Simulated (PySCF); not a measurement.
PySCF job for disilazane (H₇NSi₂), SMILES [SiH3]N[SiH3], PBE/def2-TZVPD. Geometry optimised at PBE-D3(BJ)/def2-SVP.

```python
import numpy as np
from pyscf import gto, scf, dft, lo
from pyscf.data import radii
from pyscf.prop.polarizability import rks as pol

mol = gto.M(
    atom='''
    Si    0.00185313   -0.13499308    1.58088893
    N    -0.01771734    0.62396061    0.00000000
    Si    0.00185313   -0.13499308   -1.58088894
    H    -0.92236042    0.59631187    2.51953389
    H    -0.46251064   -1.55197450    1.39888193
    H     1.36513064   -0.15911370    2.22976563
    H     0.11161459    1.64163463    0.00000000
    H     1.36513064   -0.15911369   -2.22976562
    H    -0.92236041    0.59631187   -2.51953389
    H    -0.46251063   -1.55197450   -1.39888193
    ''',
    basis='def2-TZVPD',
    charge=0,
    spin=0,
    symmetry=True,
    max_memory=1600,
    verbose=4,
)
mf = dft.RKS(mol, xc='pbe').density_fit(auxbasis='def2-universal-jkfit')
mf.grids.level = 3
mf.conv_tol = 1e-10
mf.max_cycle = 100
mf.kernel()
mf.analyze()

# [left out here: the lines that compute and print the populations, bond orders and multipoles]
```

Program output:

```
PySCF version 2.14.0

[INPUT] verbose = 4
[INPUT] num. atoms = 10
[INPUT] num. electrons = 42
[INPUT] charge = 0
[INPUT] spin (= nelec alpha-beta = 2S) = 0
[INPUT] symmetry True subgroup None
[INPUT] Mole.unit = angstrom
[INPUT] Symbol           X                Y                Z      unit          X                Y                Z       unit  Magmom
[INPUT]  1 Si     0.001853130000  -0.134993080000   1.580888930000 AA    0.003501908173  -0.255099949912   2.987447111057 Bohr   0.0
[INPUT]  2 N     -0.017717340000   0.623960610000   0.000000000000 AA   -0.033480920256   1.179114665417   0.000000000000 Bohr   0.0
[INPUT]  3 Si     0.001853130000  -0.134993080000  -1.580888940000 AA    0.003501908173  -0.255099949912  -2.987447129954 Bohr   0.0
[INPUT]  4 H     -0.922360420000   0.596311870000   2.519533890000 AA   -1.743008581939   1.126866119127   4.761229013660 Bohr   0.0
[INPUT]  5 H     -0.462510640000  -1.551974500000   1.398881930000 AA   -0.874018439297  -2.932806757309   2.643503728303 Bohr   0.0
[INPUT]  6 H      1.365130640000  -0.159113700000   2.229765630000 AA    2.579723033852  -0.300681315666   4.213646362668 Bohr   0.0
[INPUT]  7 H      0.111614590000   1.641634630000   0.000000000000 AA    0.210921006606   3.102239847302   0.000000000000 Bohr   0.0
[INPUT]  8 H      1.365130640000  -0.159113690000  -2.229765620000 AA    2.579723033852  -0.300681296769  -4.213646343771 Bohr   0.0
[INPUT]  9 H     -0.922360410000   0.596311870000  -2.519533890000 AA   -1.743008563042   1.126866119127  -4.761229013660 Bohr   0.0
[INPUT] 10 H     -0.462510630000  -1.551974500000  -1.398881930000 AA   -0.874018420400  -2.932806757309  -2.643503728303 Bohr   0.0

nuclear repulsion = 154.559232491472
point group symmetry = Cs
symmetry origin: [ 1.34980439e-09  4.49934830e-10 -5.84915227e-09]
symmetry axis x: [1.00000000e+00 3.09347513e-09 2.84494117e-10]
symmetry axis y: [ 3.09347513e-09 -1.00000000e+00 -5.86880370e-11]
[...]
MO #148 (A' #81), energy= 2.29729992155634 occ= 0
MO #149 (A" #68), energy= 2.33892969178369 occ= 0
MO #150 (A' #82), energy= 2.36120321447835 occ= 0
MO #151 (A" #69), energy= 2.44008240117554 occ= 0
MO #152 (A' #83), energy= 2.44785315740602 occ= 0
MO #153 (A" #70), energy= 2.4777303177389 occ= 0
MO #154 (A' #84), energy= 2.47875389302627 occ= 0
MO #155 (A" #71), energy= 2.54433987535363 occ= 0
MO #156 (A' #85), energy= 2.70245115989619 occ= 0
MO #157 (A" #72), energy= 2.76084818092463 occ= 0
MO #158 (A' #86), energy= 2.77671382056704 occ= 0
MO #159 (A' #87), energy= 2.80962789894552 occ= 0
MO #160 (A" #73), energy= 2.87548582374303 occ= 0
MO #161 (A' #88), energy= 2.8841444593008 occ= 0
MO #162 (A" #74), energy= 2.93282440302432 occ= 0
MO #163 (A' #89), energy= 2.93702376937076 occ= 0
MO #164 (A" #75), energy= 3.04817864747995 occ= 0
MO #165 (A' #90), energy= 3.23705843147359 occ= 0
MO #166 (A" #76), energy= 3.98204546090621 occ= 0
MO #167 (A" #77), energy= 4.08899496154552 occ= 0
MO #168 (A' #91), energy= 4.10495706120782 occ= 0
MO #169 (A' #92), energy= 4.12423311582278 occ= 0
MO #170 (A' #93), energy= 4.1712917191153 occ= 0
MO #171 (A" #78), energy= 4.28862015246533 occ= 0
MO #172 (A' #94), energy= 4.69579922202796 occ= 0
MO #173 (A' #95), energy= 4.80011741162389 occ= 0
MO #174 (A" #79), energy= 4.81662339101311 occ= 0
MO #175 (A" #80), energy= 5.03432738615352 occ= 0
MO #176 (A' #96), energy= 5.07246674147319 occ= 0
MO #177 (A' #97), energy= 5.42936040469802 occ= 0
MO #178 (A' #98), energy= 6.14494606650563 occ= 0
MO #179 (A" #81), energy= 6.15524276828064 occ= 0
MO #180 (A" #82), energy= 6.20127147228283 occ= 0
MO #181 (A' #99), energy= 6.25640482901692 occ= 0
MO #182 (A" #83), energy= 6.5366693123483 occ= 0
MO #183 (A' #100), energy= 6.57147047841929 occ= 0
MO #184 (A' #101), energy= 11.0730466816099 occ= 0
MO #185 (A" #84), energy= 11.1347374850677 occ= 0
MO #186 (A' #102), energy= 31.8202420986392 occ= 0
 ** Mulliken pop on meta-lowdin orthogonal AOs  **
 ** Mulliken pop  **
pop of  0 Si 1s           1.99998
pop of  0 Si 2s           1.99956
pop of  0 Si 3s           1.07460
pop of  0 Si 4s           0.00315
pop of  0 Si 5s           0.00034
pop of  0 Si 6s           0.00014
pop of  0 Si 2px          1.99979
pop of  0 Si 2py          1.99979
pop of  0 Si 2pz          1.99979
pop of  0 Si 3px          0.86943
pop of  0 Si 3py          0.79303
pop of  0 Si 3pz          0.63932
pop of  0 Si 4px          0.00635
pop of  0 Si 4py          0.00611
pop of  0 Si 4pz          0.00562
pop of  0 Si 5px          0.00064
pop of  0 Si 5py          0.00070
pop of  0 Si 5pz          0.00143
pop of  0 Si 6px          0.00007
pop of  0 Si 6py          0.00009
pop of  0 Si 6pz          0.00014
pop of  0 Si 3dxy         0.00568
pop of  0 Si 3dyz         0.00453
pop of  0 Si 3dz^2        0.00516
pop of  0 Si 3dxz         0.01765
pop of  0 Si 3dx2-y2      0.00551
pop of  0 Si 4dxy         0.00078
pop of  0 Si 4dyz         0.00141
pop of  0 Si 4dz^2        0.00111
pop of  0 Si 4dxz         0.00149
pop of  0 Si 4dx2-y2      0.00149
pop of  0 Si 5dxy         0.00028
pop of  0 Si 5dyz         0.00055
pop of  0 Si 5dz^2        0.00048
pop of  0 Si 5dxz         0.00123
pop of  0 Si 5dx2-y2      0.00045
pop of  0 Si 4f-3         0.00014
pop of  0 Si 4f-2         0.00020
pop of  0 Si 4f-1         0.00052
pop of  0 Si 4f+0         0.00033
pop of  0 Si 4f+1         0.00026
pop of  0 Si 4f+2         0.00056
pop of  0 Si 4f+3         0.00039
pop of  1 N 1s            1.99989
pop of  1 N 2s            1.35783
pop of  1 N 3s            0.00083
pop of  1 N 4s            0.00214
pop of  1 N 5s            0.00024
pop of  1 N 6s            0.00024
pop of  1 N 2px           1.72322
pop of  1 N 2py           1.27759
pop of  1 N 2pz           1.36656
pop of  1 N 3px           0.01665
pop of  1 N 3py           0.00103
pop of  1 N 3pz           0.00044
pop of  1 N 4px           0.00019
pop of  1 N 4py           0.00053
pop of  1 N 4pz           0.00155
pop of  1 N 3dxy          0.00027
pop of  1 N 3dyz          0.00020
pop of  1 N 3dz^2         0.00124
pop of  1 N 3dxz          0.00009
pop of  1 N 3dx2-y2       0.00171
pop of  1 N 4dxy          0.00023
pop of  1 N 4dyz          0.00037
pop of  1 N 4dz^2         0.00081
pop of  1 N 4dxz          0.00028
pop of  1 N 4dx2-y2       0.00042
pop of  1 N 5dxy          0.00058
pop of  1 N 5dyz          0.00087
pop of  1 N 5dz^2         0.00062
pop of  1 N 5dxz          0.00023
pop of  1 N 5dx2-y2       0.00054
pop of  1 N 4f-3          0.00040
pop of  1 N 4f-2          0.00001
pop of  1 N 4f-1          0.00063
pop of  1 N 4f+0          0.00031
pop of  1 N 4f+1          0.00029
pop of  1 N 4f+2          0.00016
pop of  1 N 4f+3          0.00027
pop of  2 Si 1s           1.99998
pop of  2 Si 2s           1.99956
pop of  2 Si 3s           1.07460
pop of  2 Si 4s           0.00315
pop of  2 Si 5s           0.00034
pop of  2 Si 6s           0.00014
pop of  2 Si 2px          1.99979
pop of  2 Si 2py          1.99979
pop of  2 Si 2pz          1.99979
pop of  2 Si 3px          0.86943
pop of  2 Si 3py          0.79303
pop of  2 Si 3pz          0.63932
pop of  2 Si 4px          0.00635
pop of  2 Si 4py          0.00611
pop of  2 Si 4pz          0.00562
pop of  2 Si 5px          0.00064
pop of  2 Si 5py          0.00070
pop of  2 Si 5pz          0.00143
pop of  2 Si 6px          0.00007
pop of  2 Si 6py          0.00009
pop of  2 Si 6pz          0.00014
pop of  2 Si 3dxy         0.00568
pop of  2 Si 3dyz         0.00453
pop of  2 Si 3dz^2        0.00516
pop of  2 Si 3dxz         0.01765
pop of  2 Si 3dx2-y2      0.00551
pop of  2 Si 4dxy         0.00078
pop of  2 Si 4dyz         0.00141
pop of  2 Si 4dz^2        0.00111
pop of  2 Si 4dxz         0.00149
pop of  2 Si 4dx2-y2      0.00149
pop of  2 Si 5dxy         0.00028
pop of  2 Si 5dyz         0.00055
pop of  2 Si 5dz^2        0.00048
pop of  2 Si 5dxz         0.00123
pop of  2 Si 5dx2-y2      0.00045
pop of  2 Si 4f-3         0.00014
pop of  2 Si 4f-2         0.00020
pop of  2 Si 4f-1         0.00052
pop of  2 Si 4f+0         0.00033
pop of  2 Si 4f+1         0.00026
pop of  2 Si 4f+2         0.00056
pop of  2 Si 4f+3         0.00039
pop of  3 H 1s            1.08557
pop of  3 H 2s            0.00285
pop of  3 H 3s            0.00089
pop of  3 H 2px           0.00117
pop of  3 H 2py           0.00116
pop of  3 H 2pz           0.00128
pop of  3 H 3px           0.00069
pop of  3 H 3py           0.00061
pop of  3 H 3pz           0.00112
pop of  4 H 1s            1.07596
pop of  4 H 2s            0.00264
pop of  4 H 3s            0.00050
pop of  4 H 2px           0.00050
pop of  4 H 2py           0.00245
pop of  4 H 2pz           0.00034
pop of  4 H 3px           0.00060
pop of  4 H 3py           0.00056
pop of  4 H 3pz           0.00064
pop of  5 H 1s            1.09740
pop of  5 H 2s            0.00287
pop of  5 H 3s            0.00138
pop of  5 H 2px           0.00250
pop of  5 H 2py           0.00044
pop of  5 H 2pz           0.00088
pop of  5 H 3px           0.00083
pop of  5 H 3py           0.00077
pop of  5 H 3pz           0.00123
pop of  6 H 1s            0.74929
pop of  6 H 2s            0.00342
pop of  6 H 3s            0.00336
pop of  6 H 2px           0.00434
pop of  6 H 2py           0.00075
pop of  6 H 2pz           0.00027
pop of  6 H 3px           0.00190
pop of  6 H 3py           0.00023
pop of  6 H 3pz           0.00077
pop of  7 H 1s            1.09740
pop of  7 H 2s            0.00287
pop of  7 H 3s            0.00138
pop of  7 H 2px           0.00250
pop of  7 H 2py           0.00044
pop of  7 H 2pz           0.00088
pop of  7 H 3px           0.00083
pop of  7 H 3py           0.00077
pop of  7 H 3pz           0.00123
pop of  8 H 1s            1.08557
pop of  8 H 2s            0.00285
pop of  8 H 3s            0.00089
pop of  8 H 2px           0.00117
pop of  8 H 2py           0.00116
pop of  8 H 2pz           0.00128
pop of  8 H 3px           0.00069
pop of  8 H 3py           0.00061
pop of  8 H 3pz           0.00112
pop of  9 H 1s            1.07596
pop of  9 H 2s            0.00264
pop of  9 H 3s            0.00050
pop of  9 H 2px           0.00050
pop of  9 H 2py           0.00245
pop of  9 H 2pz           0.00034
pop of  9 H 3px           0.00060
pop of  9 H 3py           0.00056
pop of  9 H 3pz           0.00064
 [note: PySCF takes these on meta-Lowdin orbitals]
 ** Mulliken atomic charges  **
charge of    0Si =      0.54972
charge of    1N =     -0.75949
charge of    2Si =      0.54972
charge of    3H =     -0.09533
charge of    4H =     -0.08418
charge of    5H =     -0.10830
charge of    6H =      0.23568
charge of    7H =     -0.10830
charge of    8H =     -0.09533
charge of    9H =     -0.08418
Dipole moment(X, Y, Z, Debye):  0.12129,  0.87175,  0.00000
Mulliken charges [ 0.0273 -0.115   0.0273 -0.0262 -0.0321 -0.02    0.2171 -0.02   -0.0262
 -0.0321] spin [0. 0. 0. 0. 0. 0. 0. 0. 0. 0.]
lowdin charges [ 0.4549 -0.4254  0.4549 -0.0849 -0.076  -0.0902  0.0177 -0.0902 -0.0849
 -0.076 ] spin [0. 0. 0. 0. 0. 0. 0. 0. 0. 0.]
meta_lowdin charges [ 0.5497 -0.7595  0.5497 -0.0953 -0.0842 -0.1083  0.2357 -0.1083 -0.0953
 -0.0842] spin [0. 0. 0. 0. 0. 0. 0. 0. 0. 0.]
IAO charges [ 0.6913 -0.911   0.6913 -0.1226 -0.1109 -0.1377  0.2708 -0.1377 -0.1226
 -0.1109] spin [0. 0. 0. 0. 0. 0. 0. 0. 0. 0.]
bond order Si1-N2: Mayer 1.226, Wiberg (Lowdin) 1.507
bond order Si1-Si3: Mayer 0.076, Wiberg (Lowdin) 0.289
bond order N2-Si3: Mayer 1.226, Wiberg (Lowdin) 1.507
bond order Si1-H4: Mayer 0.925, Wiberg (Lowdin) 0.902
bond order N2-H4: Mayer 0.018, Wiberg (Lowdin) 0.147
bond order Si1-H5: Mayer 0.938, Wiberg (Lowdin) 0.874
bond order N2-H5: Mayer 0.019, Wiberg (Lowdin) 0.154
bond order H4-H5: Mayer 0.019, Wiberg (Lowdin) 0.112
bond order Si1-H6: Mayer 0.927, Wiberg (Lowdin) 0.910
bond order N2-H6: Mayer 0.020, Wiberg (Lowdin) 0.142
bond order H4-H6: Mayer 0.022, Wiberg (Lowdin) 0.125
bond order H5-H6: Mayer 0.019, Wiberg (Lowdin) 0.117
bond order Si1-H7: Mayer 0.023, Wiberg (Lowdin) 0.177
bond order N2-H7: Mayer 0.956, Wiberg (Lowdin) 1.054
bond order Si3-H7: Mayer 0.023, Wiberg (Lowdin) 0.177
bond order N2-H8: Mayer 0.020, Wiberg (Lowdin) 0.142
bond order Si3-H8: Mayer 0.927, Wiberg (Lowdin) 0.910
bond order N2-H9: Mayer 0.018, Wiberg (Lowdin) 0.147
bond order Si3-H9: Mayer 0.925, Wiberg (Lowdin) 0.902
bond order H8-H9: Mayer 0.022, Wiberg (Lowdin) 0.125
bond order N2-H10: Mayer 0.019, Wiberg (Lowdin) 0.154
bond order Si3-H10: Mayer 0.938, Wiberg (Lowdin) 0.874
bond order H8-H10: Mayer 0.019, Wiberg (Lowdin) 0.117
bond order H9-H10: Mayer 0.019, Wiberg (Lowdin) 0.112
dipole / D [0.1213 0.8717 0.    ] traceless quadrupole (Buckingham) / D A [[-2.2074  0.8825  0.    ]
 [ 0.8825  3.9048  0.    ]
 [ 0.      0.     -1.6973]]
ESP charges [ 0.2701 -0.5464  0.2701 -0.0666 -0.0327 -0.0657  0.3362 -0.0657 -0.0666
 -0.0327]
Isotropic polarizability 68.6989268551
Polarizability anisotropy 18.6587408064
```

The run converged.
